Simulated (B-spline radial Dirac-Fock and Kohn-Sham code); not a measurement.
X-ray form factors of radium in several charge states

Calculated with a radial finite-basis atomic code, using relativistic Hartree-Fock (Dirac-Fock) wave functions, averaged over the configuration.

Configurations: Ra⁵⁶⁺ [Ar] 3d10 4s2 4p2; Ra⁵⁹⁺ [Ar] 3d10 4s1; Ra⁶⁰⁺ [Ar] 3d10. The first column is f₀ of Ra⁵⁶⁺, the others are differences from it.

```
s (Å⁻¹)   Ra⁵⁶⁺  Δ Ra⁵⁹⁺  Δ Ra⁶⁰⁺
      0  32.000   -3.000   -4.000
    0.1  31.931   -2.975   -3.967
    0.2  31.727   -2.901   -3.870
    0.3  31.392   -2.781   -3.713
    0.4  30.935   -2.620   -3.501
    0.5  30.366   -2.424   -3.244
    0.7  28.945   -1.958   -2.631
    0.9  27.247   -1.450   -1.960
    1.1  25.392   -0.964   -1.313
    1.4  22.548   -0.377   -0.526
```
